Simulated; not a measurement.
Values are calculated unless marked as measured or tabulated.
Initial-state core-level shifts of neutral uranium when its valence configuration changes from [Rn] 5f3 6d1 7s2. Code: a radial shooting solver on a logarithmic mesh with Libxc functionals. Model: Dirac Kohn-Sham, BLYP, spin-unpolarised, spherical densities, point nucleus; open shells fill j = l - 1/2 first. Shifts are changes of the shell-averaged eigenvalues in eV (positive: less bound).

valence              2s       3p       3d      4p
5f1 6d3 7s2      -9.262  -10.034  -10.000  -9.863
5f4 7s2          +3.581   +3.841   +3.830  +3.808
5f2.5 6d1.5 7s2  -2.121   -2.285   -2.278  -2.256
5f3 6d2 7s1      +0.885   +0.866   +0.871  +0.865
5f2 6d2 7s2      -4.387   -4.736   -4.720  -4.669
5f3 7s2 7p1      -2.176   -2.149   -2.155  -2.147
5f1 6d4 7s1      -7.919   -8.704   -8.665  -8.542
5f2 6d2.5 7s1.5  -3.788   -4.145   -4.127  -4.081
5f2 6d3.5 7s0.5  -2.762   -3.132   -3.109  -3.071

Timing: 10 timed runs behind this needed 0.19 to 0.29 s of wall time each (median 0.2 s), on one thread (processor not recorded).
